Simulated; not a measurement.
Reaction (ligand exchange at the Si–C bond): `Cl[SiH2]/C=C\[Si](Cl)(Cl)Cl` + `NBO` → `NBO[SiH2]Cl` + `C=C[Si](Cl)(Cl)Cl`

Computed with an electronic-structure code on PBE0-D4/def2-TZVP structures; ΔE is electronic, products minus reactants. CBS: MP2 limit from def2 TZ/QZ plus the TZ coupled-cluster correction, frozen cores. This one scheme is used for every species. DFT in def2-TZVPP. B3LYP here is the variant with VWN-RPA as its local correlation; programs differ in this. HSE06 is defined as in plane-wave codes. One conformer a species, not always the lowest.

`Cl[SiH2]/C=C\[Si](Cl)(Cl)Cl`:

Cartesian coordinates in Å:
```
Cl -2.367 -1.237 1.934
Si -1.683 0.305 0.762
C -0.897 -0.415 -0.767
C 0.400 -0.448 -1.086
Si 1.829 0.163 -0.079
Cl 1.847 2.195 0.064
Cl 1.819 -0.619 1.799
Cl 3.538 -0.426 -1.016
H -0.727 1.112 1.547
H -2.856 1.116 0.360
H -1.597 -0.849 -1.483
H 0.693 -0.898 -2.035
```

`NBO`:

Cartesian coordinates in Å:
```
N 0.296 -0.242 0.998
B -0.312 0.050 -0.226
O 0.484 0.333 -1.306
H 1.294 -0.253 1.118
H -0.228 -0.457 1.825
H -1.511 0.049 -0.314
H -0.023 0.519 -2.096
```

`NBO[SiH2]Cl`:

```xyz
10

N     0.063   -1.453   -1.606
B     0.358   -0.770   -0.430
O    -0.506    0.212    0.007
Si   -0.396    1.250    1.256
Cl    0.703    2.897    0.715
H     0.651   -2.180   -1.970
H    -0.750   -1.250   -2.163
H     1.346   -1.042    0.195
H    -1.758    1.710    1.585
H     0.289    0.628    2.411
```

`C=C[Si](Cl)(Cl)Cl`:

```xyz
9

C     0.980   -0.962    0.831
C    -0.235   -0.577    0.455
Si   -0.556    0.820   -0.693
Cl    1.187    1.679   -1.299
Cl   -1.703    2.235    0.218
Cl   -1.570    0.166   -2.335
H     1.129   -1.793    1.513
H     1.874   -0.462    0.473
H    -1.106   -1.106    0.838
```

```tsv
level	ΔE (kJ/mol)	difference from CCSD(T)/CBS
LDA (SPW92)	-101.8	12.9
PBE-D4	-97.8	16.9
revPBE-D4	-94.4	20.3
BLYP-D4	-106.0	8.7
r2SCAN-D4	-113.7	1.0
B97M-V	-118.3	-3.6
PBE0-D4	-104.1	10.6
B3LYP-D4	-111.7	3.0
r2SCANh-D4	-114.6	0.1
r2SCAN0-D4	-116.1	-1.4
HSE06-D4	-104.2	10.5
BHLYP-D4	-120.0	-5.3
CAM-B3LYP-D4	-118.5	-3.8
ωB97X-V	-114.3	0.4
ωB97M-V	-113.6	1.1
PBE-QIDH	-115.1	-0.4
PBE	-105.5	9.2
revPBE	-107.6	7.1
BLYP	-120.6	-5.9
r2SCAN	-116.1	-1.4
B3LYP	-124.0	-9.3
r2SCAN0	-119.1	-4.4
BHLYP	-131.5	-16.8
CAM-B3LYP	-126.5	-11.8
LC-ωPBE	-115.2	-0.5
RPA@PBE/def2-TZVPP	-113.7	1.0
HF/def2-SVP	-129.6	-14.9
MP2/def2-SVP	-106.8	7.9
CCSD/def2-SVP	-109.4	5.3
CCSD(T)/def2-SVP	-106.2	8.5
HF/def2-TZVPP	-144.3	-29.6
MP2/def2-TZVPP	-114.5	0.2
SCS-MP2/def2-TZVPP	-119.3	-4.6
CCSD/def2-TZVPP	-120.0	-5.3
CCSD(T)/def2-TZVPP	-115.5	-0.8
HF/def2-QZVPP	-146.0	-31.3
MP2/def2-QZVPP	-114.7	0.0
HF/CBS(def2)	-146.2	-31.5
MP2/CBS(def2)	-113.8	0.9
CCSD/CBS(def2)	-119.2	-4.5
CCSD(T)/CBS	-114.7	0
```

Largest T1 diagnostic among the species: 0.012.

At CCSD(T), def2-SVP lies +8.5 kJ/mol from the extrapolated value and def2-TZVPP −0.8 kJ/mol. The D4 term adds +12.3 kJ/mol with B3LYP and +7.3 kJ/mol with PBE0; it sums over pairs of atoms, weighted by their polarisabilities, and B3LYP, whose exchange is more repulsive, gets the larger term. From PBE to PBE0 (25 % exact exchange), in def2-TZVPP and without D4, ΔE moves by −5.9 kJ/mol.

CCSD(T)/CBS has its own doubt, a few kJ/mol and more with outer-core shells, so smaller differences from it don't rank the levels.

Wall times of runs on species here (7 to 12 atoms): BLYP-D4/def2-TZVPP single point (4 runs), 1.4 to 3.3 s each on 2 to 4 threads, plus one NVIDIA H100 GPU for one of the runs; BHLYP-D4/def2-TZVPP single point (4 runs), 1.9 to 4.6 s each on 2 to 4 threads, plus one NVIDIA H100 GPU for one of the runs; r2SCAN-D4/def2-TZVPP single point (4 runs), 2.5 to 5.5 s each on 2 to 4 threads, plus one NVIDIA H100 GPU for one of the runs; r2SCANh-D4/def2-TZVPP single point (4 runs), 2.3 to 8 s each on 2 to 4 threads, plus one NVIDIA H100 GPU for one of the runs; wB97M-V/def2-TZVPP single point (4 runs), 3.5 to 13 s each on 2 to 4 threads, plus one NVIDIA H100 GPU for one of the runs; PBE0-D4/def2-TZVP vibrational analysis (3 runs), 62 s to 3.3 min each on 2 to 4 threads. They ran on Arm Neoverse V1 or Arm Neoverse V2 (where recorded). Some hosts and some GPUs were shared, and the program was a development build.
